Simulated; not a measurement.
Calculated with an electronic-structure code (gas phase, PBE0-D4/def2-TZVP geometries, no zero-point term in ΔE). CBS: MP2 limit from def2 TZ/QZ plus the TZ coupled-cluster correction, frozen cores. DFT in def2-TZVPP. HSE06 is defined as in plane-wave codes. For Br outer-core shells are correlated without core-valence functions, which leaves a few kJ/mol of doubt a bond. Scalar relativity is left out up to krypton. Each species was taken in one conformer, which may not be the lowest.

Consider the redistribution: `[CH3][Al]([Cl])[Br]` + `[SiH3]C[SiH2]Cl` → `[CH3][AlH][Br]` + `Cl[SiH2]C[SiH2]Cl`.

Task: Is it downhill or uphill in electronic energy at CCSD(T)/CBS, and by how much? (Estimate.)

Result: Computed: Uphill: ΔE = +0.72 eV.

Task: What do these levels give: PBE-D4, revPBE-D4, r2SCAN-D4, r2SCAN0-D4, B2PLYP, revPBE, r2SCAN, r2SCAN0, HSE06, CAM-B3LYP, LC-ωPBE, HF/CBS(def2)? (Estimate.)

Result: Computed: PBE-D4 0.69, revPBE-D4 0.68, r2SCAN-D4 0.73, r2SCAN0-D4 0.73, B2PLYP 0.72, revPBE 0.69, r2SCAN 0.73, r2SCAN0 0.73, HSE06 0.70, CAM-B3LYP 0.71, LC-ωPBE 0.70, HF/CBS(def2) 0.72 eV.

Largest T1 diagnostic among the species: 0.010.

At CCSD(T), def2-SVP lies +0.11 eV from the extrapolated value and def2-TZVPP +0.01 eV. Leaving LDA and LC-ωPBE aside and taking each functional with its dispersion term where it has one, the values, not all of them listed here, spread over 0.09 eV, from B97M-V to r2SCAN-D4.

Wall times of runs on species here (7 to 11 atoms): revPBE-D4/def2-TZVPP single point (4 runs), 1.4 to 6.5 s each on 2 to 4 threads; PBE0-D4/def2-TZVP vibrational analysis (4 runs), 62 s to 3.5 min each on 2 to 4 threads, plus one NVIDIA H100 GPU for one of the runs. The processor was AMD EPYC 7R13 (where recorded). Some hosts and some GPUs were shared, and the program was a development build.
